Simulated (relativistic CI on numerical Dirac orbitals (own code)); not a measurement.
## Hyperfine structure of Th⁵⁵⁺, mass number 229

Method of calculation: Dirac-Coulomb-Breit CI, separate exchange-only KLI orbitals for each configuration, model QED, unscaled Slater integrals (own radial code, finite nucleus).

Configuration list (outside the closed core [Ar] 3d10): 4s2.4p5, 4s.4p6, 4s2.4p4.4d, 4s2.4p4.4f, 4s.4p5.4d, 4s.4p5.4f, 4s2.4p3.4d.4f, 4p6.4d, 4s.4p4.4d2, 4p6.4f, 4s.4p4.4f2, 4p5.4d2, 4p4.4d3, 4p4.4d2.4f. Double excitations out of closed p, d and f shells are left out; levels of such configurations are missing from the list, as are those of other unlisted configurations, and high levels can miss mixing partners.

Nuclear spin I = 5/2, μ = 0.46 μN, Q = 3.11 b (tables of Stone and Pyykkö). The electronic factors are computed for point nuclear moments, without core polarisation or the Bohr-Weisskopf and QED corrections.

| Level | E (cm⁻¹) | A (GHz) | B (GHz) |
| --- | --- | --- | --- |
| 4s2.4p5 2P°_3/2 | 0 | 23.75 | -851 |
| 4s2.4p4.4d 4P_1/2 | 1692764 | 37.31 |  |
| 4s2.4p4.4d 2D_3/2 | 1808780 | 12.69 | 476 |
| 4s2.4p4.4d 4F_9/2 | 2124551 | 13.09 | 217 |
| 4s2.4p4.4d 2P_1/2 | 2162471 | -9.648 |  |
| 4s2.4p5 2P°_1/2 | 2170001 | 306.6 |  |
| 4s2.4p4.4d 2D_5/2 | 2266605 | 6.665 | 1010 |
| 4s2.4p4.4d 2D_5/2 | 2368234 | 9.388 | -824 |

Levels with J = 0, under 50 % of one LS term, or S terms without an open s electron are left out. Small factors come from cancelling terms and can be off by tens of per cent or more.

At this charge energies of transitions that change n are usually good to better than 1 %, and those within a shell (Δn = 0) to a few per cent.

Question: Give the hyperfine levels of 4s2.4p4.4d 4P_1/2 relative to its centre of gravity.

Answer: With K = F(F + 1) − I(I + 1) − J(J + 1), E = AK/2: F = 2: -65.29, F = 3: 46.63 GHz.

LS names give the leading component of a level, which can be under half, so a name can repeat, a term be missing and a line seem to break the LS rules.

Cost: the run behind this took 1.2 s of wall time on one thread of Intel Xeon 6975P-C (Granite Rapids). The host was shared with other jobs.
